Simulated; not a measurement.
H2OSi, SMILES `O[SiH]` (excited triplet) (charge 0, multiplicity 3). This triplet is an excited state, 1.72 eV above the relaxed singlet at the level composite: frozen-core CCSD(T) with HF/cc-pVQZ and the correlation energy extrapolated as X^-3 from cc-pVTZ and cc-pVQZ, plus CCSDT(Q) minus CCSD(T) in cc-pVDZ.

Z-matrix (Å, degrees):
```
Si
O 1 1.6540
H 2 0.9598 1 116.47
H 1 1.4972 2 116.23 3 -97.73
```
Charge 0, spin multiplicity 3.

Frozen-core energies in 6-31g from the program at a geometry from PBE0-D3(BJ)/def2-TZVP; the HF reference has <S^2> = 2.00 and the T1 diagnostic is 0.018.

```csv
level,energy (Ha)
HF,-364.81825
MP2,-364.97477
CCSD,-364.98705
CCSD(T),-364.98966
```

Task: Estimate the energies of CCSDT, CCSDT(Q) and CCSDTQ, and give each level's difference from CCSDTQ.

Result: 
```
level     energy (Ha)  difference from CCSDTQ (mHa)
--------  -----------  ----------------------------
MP2        -364.97477                         15.79
CCSD       -364.98705                          3.51
CCSD(T)    -364.98966                          0.90
CCSDT      -364.99003                          0.53
CCSDT(Q)   -364.99063                         -0.06
CCSDTQ     -364.99056                          0.00
```
